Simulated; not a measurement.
Results of a calculation; reference values are marked as such.
All-electron atom: K4+ in [Ne] 3s2 3p3.

Code: a radial shooting solver on a logarithmic mesh with Libxc functionals. Model: non-relativistic Kohn-Sham, exchange-only LDA, spin-polarised, spherical densities, point nucleus; open shells are filled with parallel spins first.

Energy parts (Ry):
part                   energy
total             -1183.34658
kinetic            1183.34658
electron-nucleus  -2749.73182
Hartree             440.39177
exchange            -57.35312

Orbitals (lengths in bohr, moments of r in powers of bohr; <r^-3> diverges for s and p1/2; r(90%) holds 90 % of the orbital's charge):
orbital  occ.  eigenvalue (Ry)  <1/r>     <r^2>  r(90%)  <r^-3>
1s up       1        -261.4855  18.50  0.008974   0.146       -
1s down     1        -261.4077  18.50  0.008970   0.146       -
2s up       1        -30.18285  3.760    0.1810   0.609       -
2s down     1        -30.09459  3.764    0.1802   0.607       -
2p up       3        -25.10514  3.694    0.1528   0.580   152.7
2p down     3        -24.99870  3.696    0.1520   0.579   152.7
3s up       1         -6.57689  1.192     1.576    1.74       -
3s down     1         -6.14053  1.184     1.607    1.76       -
3p up       3         -5.29099  1.100     1.778    1.87   19.40
3p down     0         -4.86835  1.087     1.839    1.91   18.99

The highest occupied level is 3p up at -71.988 eV. Summed over all electrons, <r^2> = 9.811 bohr^2, which gives a Langevin (diamagnetic) susceptibility term of -7.77 x 10^-6 cm^3/mol.

Timing: the calculation behind this needed 0.1 s (wall time) on one thread (processor not recorded).
